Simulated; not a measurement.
The astatine ion At20+, configuration [Kr] 4d10 4f14 5s2 5p3. All-electron calculation, non-relativistic Kohn-Sham, LB94 model potential, spin-polarised, spherical densities, point nucleus; open shells are filled with parallel spins first (spin-orbit coupling, left out, can overturn this in heavy ions); relativity is left out, which matters for an element this heavy. Program: a radial shooting solver on a logarithmic mesh with Libxc functionals.

Normalised radial functions P(r) = r R(r), r in bohr:

```
   r/bohr * 4d down, o 5s up, + 5s down (the largest magnitude, 1.75, reaches the edge; | marks zero, & curves that meet)
 0.001717                             * &
 0.002236                             * &
 0.002911                             * &
 0.003791                             *  &
 0.004976                             *  &
 0.006479                             *   &
 0.008437                             *   &
  0.01099                             *   &
  0.01431                             |* &
  0.01878                             |&+
  0.02445                            &| *
  0.03184                          &  |   *
  0.04146                       &     |     *
  0.05441                       &     |         *
  0.07085                          &  |            *
  0.09226                             | &             *
   0.1201                             |       &      *
   0.1564                             |       &
   0.2053                       *     |&
   0.2674         *         &         |
   0.3482  *              &           |
   0.4533    *                      & |
   0.5903             *               |             &
   0.7748                      *      |                    &
    1.009                           * |               &
    1.314                             *      &
    1.711                             *&
    2.228                             &
```

4d down: eigenvalue -958.28 eV, 1 radial node at r = 0.184 bohr, <r> = 0.406 bohr, 90 % of the charge inside 0.599 bohr. 5s up: eigenvalue -564.98 eV, 4 radial nodes at r = 0.0226, 0.0840, 0.209, 0.470 bohr, <r> = 0.802 bohr, 90 % of the charge inside 1.12 bohr. 5s down: eigenvalue -564.49 eV, 4 radial nodes at r = 0.0226, 0.0840, 0.209, 0.470 bohr, <r> = 0.798 bohr, 90 % of the charge inside 1.11 bohr.

Run time: the calculation behind this took 0.34 s of wall time on one thread (processor not recorded).
